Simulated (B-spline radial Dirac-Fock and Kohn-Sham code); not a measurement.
**Photoabsorption cross section of Rn⁵⁺ by shell**

System: radon as Rn⁵⁺ in the configuration [Xe] 4f14 5d10 6s2 6p1.

The run's input, task.json:

```json
{"items": [{
  "Z": 86,
  "q": 5,
  "cfg": [[1, 0, 2], [2, 0, 2], [2, 1, 6], [3, 0, 2], [3, 1, 6], [3, 2, 10], [4, 0, 2], [4, 1, 6], [4, 2, 10], [4, 3, 14], [5, 0, 2], [5, 1, 6], [5, 2, 10], [6, 0, 2], [6, 1, 1]],
  "A": 222,
  "rrms": 5.6915,
  "do": ["binding", "quiet", "photo", "scan"],
  "hv": [25.3, 53.4, 79.5, 125.0, 181.0, 217.0, 311.0, 317.0, 437.0, 451.0, 617.0, 836.0, 845.0, 1720.0, 1830.0, 3140.0, 8870.0, 17500.0, 34100.0, 34900.0, 65300.0, 101000.0, 110000.0, 143000.0]
}]}
```

Run with: `python xray_run.py task.json out`

Model: Dirac-Hartree-Slater photoionisation with all multipoles and Dirac-Fock thresholds. Program: an atomic code on a B-spline grid.

Computed thresholds (eV): K 98459.3, L1 18122.0, L2 17397.1, L3 14678.2, M1 4549.7, M2 4224.3, M3 3603.4, M4 3081.3, M5 2953.3, N1 1164.9, N2 1021.1, N3 863.8, N4 631.4, N5 602.1, N6 296.3, N7 289.5, O1 281.3, O2 227.1, O3 194.4, O4 113.5, O5 109.1, P1 77.03, P2 64.17, P3 58.54.

| photon energy (eV) | total (b) | K (%) | L (%) | M (%) | N (%) | O (%) | P (%) |
| --- | --- | --- | --- | --- | --- | --- | --- |
| 79.5 | 159800 | – | – | – | – | – | 100.0 |
| 125 | 2.462e+06 | – | – | – | – | 96.6 | 3.4 |
| 181 | 461800 | – | – | – | – | 88.8 | 11.2 |
| 217 | 528200 | – | – | – | – | 92.3 | 7.7 |
| 311 | 2.095e+06 | – | – | – | 76.8 | 22.0 | 1.2 |
| 317 | 2.343e+06 | – | – | – | 79.5 | 19.4 | 1.0 |
| 437 | 4.855e+06 | – | – | – | 91.8 | 7.9 | 0.3 |
| 451 | 4.837e+06 | – | – | – | 91.9 | 7.8 | 0.3 |
| 617 | 3.973e+06 | – | – | – | 92.3 | 7.4 | 0.3 |
| 836 | 2.695e+06 | – | – | – | 91.8 | 7.9 | 0.2 |
| 845 | 2.646e+06 | – | – | – | 91.8 | 8.0 | 0.2 |
| 1720 | 758800 | – | – | – | 89.8 | 9.9 | 0.3 |
| 1830 | 666000 | – | – | – | 89.5 | 10.2 | 0.3 |
| 3140 | 733200 | – | – | 72.6 | 23.9 | 3.4 | 0.1 |
| 8870 | 71600 | – | – | 77.1 | 19.2 | 3.5 | 0.2 |
| 17500 | 41700 | – | 70.5 | 22.6 | 5.7 | 1.1 | 0.1 |
| 34100 | 8551 | – | 75.6 | 18.6 | 4.7 | 1.0 | 0.1 |
| 34900 | 8041 | – | 75.6 | 18.5 | 4.7 | 1.0 | 0.1 |
| 65300 | 1490 | – | 75.9 | 18.2 | 4.7 | 1.0 | 0.1 |
| 101000 | 2040 | 77.8 | 16.9 | 4.0 | 1.0 | 0.2 | 0.0 |
| 110000 | 1641 | 78.2 | 16.6 | 4.0 | 1.0 | 0.2 | 0.0 |
| 143000 | 832.4 | 79.0 | 16.0 | 3.8 | 1.0 | 0.2 | 0.0 |

**Question.** With what power of the photon energy does the total fall between 110000 and 143000 eV?

**Answer.** As E^-2.59. The non-relativistic Born limit for an s electron far above threshold is E^-3.5; near threshold and at relativistic energies the fall is slower.

Run: 6.9 s of CPU time on 1 thread of Intel(R) Xeon(R) Platinum 8488C (shared host), peak memory 0.44 GiB.
